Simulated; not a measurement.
The numbers below are computed, except where a source is named.
V V, 19 electrons, occupied as [Ar] 3d1. Level of theory: Dirac Kohn-Sham, PBE, spin-unpolarised, spherical densities, point nucleus; open shells fill j = l - 1/2 first (a radial shooting solver on a logarithmic mesh with Libxc functionals).

Normalised radial functions P(r) = r R(r) (large component), r in bohr:

| r | 3p3/2 |
|---|---|
| 0.00414 | 0.0024 |
| 0.004743 | 0.0031 |
| 0.00539 | 0.0039 |
| 0.006127 | 0.0050 |
| 0.006963 | 0.0064 |
| 0.007914 | 0.0082 |
| 0.008995 | 0.0105 |
| 0.01022 | 0.0133 |
| 0.01162 | 0.0169 |
| 0.01321 | 0.0214 |
| 0.01501 | 0.0271 |
| 0.0172 | 0.0346 |
| 0.01954 | 0.0435 |
| 0.02221 | 0.0545 |
| 0.02525 | 0.0679 |
| 0.02869 | 0.0843 |
| 0.03261 | 0.1041 |
| 0.03706 | 0.1277 |
| 0.04212 | 0.1556 |
| 0.04788 | 0.1882 |
| 0.05441 | 0.2257 |
| 0.06185 | 0.2679 |
| 0.07085 | 0.3174 |
| 0.08053 | 0.3673 |
| 0.09153 | 0.4187 |
| 0.104 | 0.4688 |
| 0.1182 | 0.5143 |
| 0.1344 | 0.5506 |
| 0.1527 | 0.5721 |
| 0.1736 | 0.5728 |
| 0.1973 | 0.5463 |
| 0.2242 | 0.4869 |
| 0.2569 | 0.3833 |
| 0.292 | 0.2462 |
| 0.3318 | 0.0730 |
| 0.3771 | -0.1291 |
| 0.4286 | -0.3484 |
| 0.4872 | -0.5690 |
| 0.5537 | -0.7727 |
| 0.6293 | -0.9402 |
| 0.7153 | -1.0536 |
| 0.8129 | -1.1010 |
| 0.9239 | -1.0789 |
| 1.059 | -0.9863 |
| 1.203 | -0.8499 |
| 1.367 | -0.6864 |
| 1.554 | -0.5178 |
| 1.766 | -0.3630 |
| 2.007 | -0.2350 |
| 2.282 | -0.1390 |
| 2.593 | -0.0742 |
| 2.947 | -0.0353 |
| 3.35 | -0.0147 |
| 3.838 | -0.0049 |
| 4.362 | -0.0015 |
| 4.957 | -0.0004 |
| 5.634 | -0.0001 |
| 6.404 | 0.0000 |
| 7.278 | 0.0000 |

3p3/2: eigenvalue -96.074 eV, 1 radial node at r = 0.348 bohr, <r> = 0.971 bohr, 90 % of the charge inside 1.48 bohr.

The run behind this took 0.13 s (wall time) on one thread (processor not recorded).
